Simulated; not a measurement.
The same redistribution along the group Ti, Zr, Hf.

Calculated with an electronic-structure code (gas phase, PBE0-D4/def2-TZVP geometries, no zero-point term in ΔE). CBS: MP2 limit from def2 TZ/QZ plus the TZ coupled-cluster correction, frozen cores. DFT in def2-TZVPP. def2 core potentials past Kr. For Hf, Ti, Zr outer-core shells are correlated without core-valence functions, which leaves a few kJ/mol of doubt a bond. Scalar relativity is left out up to krypton. One conformer a species, not always the lowest.

| reaction | r2SCAN-D4 (eV) |
| --- | --- |
| `C[N](C)[Ti]([F])([N](C)C)[N](C)C` + `CO[SiH](O)[SiH3]` → `C[N](C)[Ti]([OH])([N](C)C)[N](C)C` + `CO[SiH](F)[SiH3]` | 0.25 |
| `C[N](C)[Zr]([F])([N](C)C)[N](C)C` + `CO[SiH](O)[SiH3]` → `C[N](C)[Zr]([OH])([N](C)C)[N](C)C` + `CO[SiH](F)[SiH3]` | 0.24 |
| `C[N](C)[Hf]([F])([N](C)C)[N](C)C` + `CO[SiH](O)[SiH3]` → `C[N](C)[Hf]([OH])([N](C)C)[N](C)C` + `CO[SiH](F)[SiH3]` | 0.22 |

Task: Give the CCSD(T)/CBS values in the same order. (Best estimate.)

Result: the program gave: 0.15, 0.14, 0.14 eV.

Largest T1 diagnostic: 0.022, for `C[N](C)[Ti]([OH])([N](C)C)[N](C)C`.

Wall-clock times of runs on species here: PBE0-D4/def2-TZVP vibrational analysis (2 runs), 2.8 to 4.1 min each. They ran on 4 threads of Arm Neoverse V1 (where recorded). Some shared hosts; development build.
